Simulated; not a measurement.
`[F][SnH]([F])[I]` + `OC(F)(F)F` → `[F][SnH]([F])[O]C(F)(F)F` + HI  (ligand exchange at the Sn–I bond)

Gas-phase electronic energies from the program, PBE0-D4/def2-TZVP geometries. CBS: MP2 limit from def2 TZ/QZ plus the TZ coupled-cluster correction, frozen cores. Functionals use def2-TZVPP. Elements past krypton have def2 core potentials. For I, Sn outer-core shells are correlated without core-valence functions, which leaves a few kJ/mol of doubt a bond. Each species was taken in one conformer, which may not be the lowest.

| level | ΔE (kcal/mol) |
| --- | --- |
| r2SCAN-D4 | 19.9 |
| r2SCAN | 20.1 |
| PBE0 | 22.1 |
| MP2/CBS(def2) | 22.0 |

**Question.** What does CCSD(T)/CBS give? (An estimate is asked.)

**Answer.** Computed: +19.8 kcal/mol. The listed levels differ from it by 0.1, 0.3, 2.3, 2.2 kcal/mol.

Largest T1 diagnostic among the species: 0.014.

From PBE to PBE0 (25 % exact exchange), in def2-TZVPP and without D4, ΔE moves by +0.8 kcal/mol. In def2-TZVPP, CCSD(T) changes the Hartree–Fock value by −3.1 kcal/mol (the triples alone add −0.3 kcal/mol) and MP2 changes it by −1.0 kcal/mol.

CCSD(T)/CBS has its own doubt, a few kJ/mol and more with outer-core shells, so smaller differences from it don't rank the levels.

Wall times of runs on species here (2 to 9 atoms): PBE0-D4/def2-TZVPP single point (4 runs), 0.35 to 3.4 s each on 2 threads, plus one NVIDIA H100 GPU for one of the runs; PBE0-D4/def2-TZVP vibrational analysis (3 runs), 3.6 to 81 s each on 2 threads. The processor was AMD EPYC 7R13 (where recorded). Some hosts and some GPUs were shared with other jobs. The program was a development build.
